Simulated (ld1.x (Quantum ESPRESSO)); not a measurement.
**U (Z = 92): what ld1.x (Quantum ESPRESSO) 7.5 does with a changed input**

Command:

```bash
ld1.x < U.in > U.out
```

Input:

```
&input
   title='U', zed=92., rel=0, dft='PBE', iswitch=3,
   config='[Rn] 5f3 6d1 7s2 7p0',
   nld=4, rlderiv=4.05, eminld=-5.0, emaxld=5.0, deld=0.02
 /
 &inputp
   pseudotype=2, tm=.false., lloc=1,
   nlcc=.false.,
   file_pseudopw='U.UPF', file_wfcaegen='ae.wfc', file_wfcncgen='nc.wfc', file_beta='beta', file_chi='chi'
 /
4
6S  1  0   2.00   0.00  2.30  2.30  0.0
6D  3  2   1.00   0.00  3.75  3.75  0.0
5F  4  3   3.00   0.00  1.15  1.15  0.0
6P  2  1   6.00   0.00  3.25  3.25  0.0
 &test
   configts(1)='5f3 6s2 6p6 6d1 7s2 7p0'
 /
```

This is an input that runs to its end, with one change: tm switched.

Task: How does the run end?

Result: The program stops during the generation: "compute_phi: phi has nodes before r_c".

```
      Generating local pot.: lloc=1, matching radius rcloc =   3.2500

      Wfc   6S  rcut= 2.289  Estimated cut-off energy=       25.33 Ry
     l=   0 Node at 0.37370499
      This function has    1 nodes for 0 < r <    2.289

 %%%%%%%%%%%%%%%%%%%%%%%%%%%%%%%%%%%%%%%%%%%%%%%%%%%%%%%%%%%%%%%%%%%%%%%%%%%%%%
     Error in routine compute_phi (1):
     phi has nodes before r_c
 %%%%%%%%%%%%%%%%%%%%%%%%%%%%%%%%%%%%%%%%%%%%%%%%%%%%%%%%%%%%%%%%%%%%%%%%%%%%%%

     stopping ...
```

Time and hardware: of two timed runs behind this (1 unconverged or failed), the shorter lasted 0.6 s of wall time and the longer 3.3 s, on one thread (processor not recorded).
